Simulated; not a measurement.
Hs IV, 105 electrons, occupied as [Rn] 5f14 6d4 7s1 (the NIST ground configuration).

Calculated with a radial shooting solver on a logarithmic mesh with Libxc functionals: scalar-relativistic Kohn-Sham, PBE, spin-unpolarised, spherical densities, point nucleus.

Energy parts (eV):
total: -1159826.70
kinetic: 1509461.13
electron-nucleus: -3066050.23
Hartree: 414087.69
exchange-correlation: -17325.30

Orbitals (lengths in bohr, moments of r in powers of bohr; r(90%) holds 90 % of the orbital's charge):
orbital  occ.  eigenvalue (eV)      <r^2>      <r>  r(90%)
1s          2        -175194.0  0.0001580  0.01044  0.0198
2s          2        -35062.15   0.002312  0.04386  0.0693
2p          6        -26854.66   0.002341  0.04359  0.0717
3s          2        -9313.982    0.01500   0.1142   0.169
3p          6        -7116.034    0.01764   0.1232   0.185
3d         10        -5709.819    0.01498   0.1133   0.175
4s          2        -2622.432    0.06728   0.2441   0.349
4p          6        -1911.875    0.08398   0.2720   0.392
4d         10        -1376.175    0.09056   0.2808   0.413
4f         14        -863.5446    0.08288   0.2679   0.408
5s          2        -674.2901     0.2641   0.4860   0.683
5p          6        -441.3269     0.3521   0.5602   0.793
5d         10        -250.1726     0.4596   0.6368   0.919
5f         14         -74.8498     0.7496   0.7992    1.22
6s          2        -137.4675      1.157    1.019    1.44
6p          6         -78.4812      1.830    1.279    1.83
6d          4         -34.0056      3.706    1.805    2.67
7s          1         -33.5598      6.235    2.369    3.35

The highest occupied level is 7s at -33.560 eV. The density falls to 0.001 e/bohr^3 at r = 3.77 bohr.

Timing: the run behind this took 0.21 s on one thread (processor not recorded).
